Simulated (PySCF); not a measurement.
Point-charge models of `C=C/C=N\NC(C)C` against its computed dipole.

Coordinates (GFN2-xTB, Å) and charges (e) from the PBE0/pcSseg-1 density (PySCF):

| atom | x | y | z | Mulliken | IAO | Hirshfeld | ESP-fitted |
| --- | --- | --- | --- | --- | --- | --- | --- |
| C1 | 3.985 | -0.443 | 0.089 | -0.1384 | -0.3095 | -0.0955 | -0.5278 |
| C2 | 2.656 | -0.366 | 0.123 | -0.2563 | -0.1679 | -0.0578 | -0.0651 |
| C3 | 1.891 | 0.410 | -0.824 | +0.0998 | -0.0849 | -0.0272 | +0.0993 |
| N4 | 0.623 | 0.563 | -0.914 | -0.2294 | -0.1647 | -0.0833 | -0.3599 |
| N5 | -0.252 | -0.057 | -0.138 | -0.3228 | -0.2352 | -0.0669 | -0.2039 |
| C6 | -1.617 | 0.438 | -0.134 | -0.1121 | +0.0177 | +0.0240 | +0.3556 |
| C7 | -2.119 | 0.526 | -1.572 | -0.2127 | -0.4247 | -0.1285 | -0.4598 |
| C8 | -2.473 | -0.507 | 0.701 | -0.2443 | -0.4259 | -0.1195 | -0.6941 |
| H9 | 4.545 | -1.021 | 0.805 | +0.1158 | +0.1545 | +0.0478 | +0.2083 |
| H10 | 4.555 | 0.072 | -0.666 | +0.1154 | +0.1483 | +0.0471 | +0.2130 |
| H11 | 2.115 | -0.905 | 0.892 | +0.1068 | +0.1353 | +0.0421 | +0.1351 |
| H12 | 2.452 | 0.952 | -1.574 | +0.0898 | +0.1476 | +0.0401 | +0.0884 |
| H13 | 0.055 | -0.515 | 0.717 | +0.1831 | +0.2265 | +0.1115 | +0.2532 |
| H14 | -1.649 | 1.446 | 0.313 | +0.1133 | +0.1181 | +0.0281 | +0.0399 |
| H15 | -1.442 | 1.144 | -2.154 | +0.1381 | +0.1610 | +0.0333 | +0.1170 |
| H16 | -2.151 | -0.465 | -2.016 | +0.1032 | +0.1394 | +0.0365 | +0.1425 |
| H17 | -3.114 | 0.961 | -1.598 | +0.1059 | +0.1363 | +0.0404 | +0.1211 |
| H18 | -3.504 | -0.163 | 0.713 | +0.1226 | +0.1496 | +0.0483 | +0.1996 |
| H19 | -2.115 | -0.551 | 1.728 | +0.1099 | +0.1350 | +0.0391 | +0.1664 |
| H20 | -2.445 | -1.509 | 0.278 | +0.1123 | +0.1433 | +0.0399 | +0.1711 |

**Question.** Compute μ = Σ q r for each scheme (1 e·Å = 4.803 D) and compare with the dipole of the full density.

**Answer.** The full density gives (-0.47, -0.67, 1.69) D, 1.88 D in size; dipole vectors point from the negative to the positive end.

```
    scheme     μx     μy    μz  size (D)  share of the full size (%)  angle to the full dipole (°)
  Mulliken  -1.13  -0.20  0.37      1.21                          64                            55
       IAO  -1.11  -0.26  1.05      1.55                          83                            32
 Hirshfeld  -0.55  -0.38  0.87      1.10                          58                            16
ESP-fitted  -0.48  -0.64  1.70      1.88                         100                             1
```

**Question.** Which set comes closest?

**Answer.** Length of the difference vector: ESP-fitted 0.03 D, Hirshfeld 0.87 D, IAO 0.99 D, Mulliken 1.55 D. Closest: ESP-fitted. ESP charges are fitted to the potential around the molecule, whose slowest-falling term is the dipole's. 

**Question.** What is left for the Hirshfeld atoms' own dipoles?

**Answer.** The Hirshfeld atoms' densities add up to the full density, so μ = Σ q r + Σ (atomic dipoles). The atomic dipoles sum to (-0.47, -0.67, 1.69) − (-0.55, -0.38, 0.87) = (0.08, -0.29, 0.82) D, 0.87 D in size.

**Question.** With the origin at the mean of the coordinates, (0.000, 0.001, -0.262) Å, which are the largest single terms, by size, of the Hirshfeld dipole along the direction of the full one?

**Answer.** C8 -0.96, H13 +0.56, C7 +0.52, H19 +0.47, H18 +0.42 D; all 20 atoms together +1.05 D. The single terms depend on the origin, their sum doesn't.

**Question.** Give the size of the full dipole in other units.

**Answer.** 1.88 D = 0.739 au = 0.391 e·Å = 6.26 × 10⁻³⁰ C·m.

The structure is a single GFN2-xTB conformer in the gas phase; no vibrational or solvent corrections.

The values belong to the conformer `[CH2:1]=[CH:2]/[CH:3]=[N:4]\[NH:5][CH:6]([CH3:7])[CH3:8]`: C1–C2–C3–N4 179°, C3–N4–N5–C6 166°, N4–N5–C6–C7 52°.

Time and hardware: the PBE0/pcSseg-1 NMR shielding run behind this (20 atoms in its input) took 31 s (wall time) on one thread of Arm Neoverse V2, with a peak memory of 0.82 GiB. The host was shared with other jobs, which can slow a run.
